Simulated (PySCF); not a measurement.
PySCF 2.14 calculation with geometry from GFN2-xTB and shieldings: GIAO PBE0/pcSseg-1; single conformer, one averaged value for each set of equivalent atoms, gas phase, relativity neglected.

Shifts are taken against calculated references (same method and geometry level): ¹H, ¹³C vs TMS. Shifts are as computed. Against solution values, carbons near 30 ppm lie about +3 ppm off and those near 130 ppm about +5 ppm. Of 1211 compounds with measured shifts, 218 miss one by over three times the rms of a fit or turn the order of signals round; such compounds aren't used in these exercises.

(1) Order these molecules by the shift of their most shielded carbon-bound hydrogen, lowest δ first.
A. COC1=C[C@H](F)C1=O
B. C=CP(C#CC)c1ccco1
C. Cc1cnn([Si](C)(C)C)n1

(2) How many ¹³C and ¹H signals does each give (equivalence by symmetry and fast rotation, but not about amide C–N or C=N bonds)? `Cn1cc([Si](C)(C)C)nn1`, `COC1=C[C@H](F)C1=O`, `Cc1cnn([Si](C)(C)C)n1`, `C=CP(C#CC)c1ccco1`

Results:

(1) C (0.49 ppm, hydrogen on a methyl carbon bonded to Si), B (2.34 ppm, hydrogen on a propargylic methyl carbon), A (4.20 ppm, hydrogen on a methyl carbon bonded to O).

(2) Cn1cc([Si](C)(C)C)nn1: 4 C, 3 H; COC1=C[C@H](F)C1=O: 5 C, 3 H; Cc1cnn([Si](C)(C)C)n1: 4 C, 3 H; C=CP(C#CC)c1ccco1: 9 C, 7 H.

Timing: 4 timed runs behind this (PBE0/pcSseg-1 NMR shielding; inputs of 13 to 23 atoms) took 16 to 60 s of wall time each, on one thread of Arm Neoverse V1 or Arm Neoverse V2 (where recorded). Some hosts were shared with other jobs.
